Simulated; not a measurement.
Reactions of C₈H₁₀O, SMILES `Cc1cccc(O)c1C`.

Computed with an electronic-structure code on PBE0-D4/def2-TZVP structures; ΔE is electronic, products minus reactants. CBS: MP2 limit from def2 TZ/QZ plus the TZ coupled-cluster correction, frozen cores. DFT in def2-TZVPP. def2 core potentials past Kr. For Br, Ge, In, Se outer-core shells are correlated without core-valence functions, which leaves a few kJ/mol of doubt a bond. Scalar relativity is left out up to krypton. One conformer a species, not always the lowest.

```csv
reaction,ωB97M-V (kcal/mol),MP2/CBS(def2) (kcal/mol)
`Cc1cccc(O)c1C` + `COB(O)Br` → `COB(Br)OC` + `Cc1cccc(O)c1`,13.8,16.5
`Cc1cccc(O)c1C` + `[CH3][Ge]([NH2])([OH])[Cl]` → `C[O][Ge]([CH3])([NH2])[Cl]` + `Cc1cccc(O)c1`,14.6,17.4
`Cc1cccc(O)c1C` + `[F][In]([F])[SeH]` → `C[Se][In]([F])[F]` + `Cc1ccccc1O`,3.2,2.6
`Cc1cccc(O)c1C` + `C=C(F)S` → `C=C(F)SC` + `Cc1ccccc1O`,-0.1,0.0
```

Problem. Give the CCSD(T)/CBS values in the same order. (Estimate.)

Solution. The program gave: 14.3, 15.3, 2.7, -0.1 kcal/mol.

Largest T1 diagnostic: 0.015, for `[F][In]([F])[SeH]`.

Wall times of runs on species here: PBE0-D4/def2-TZVP vibrational analysis (8 runs), 66 s to 3.3 min each. They ran on 2 to 4 threads of various AMD EPYC, Arm Neoverse and Intel Xeon processors (where recorded), plus one NVIDIA H100 GPU for 3 of the runs. Some shared hosts and GPUs; development build.
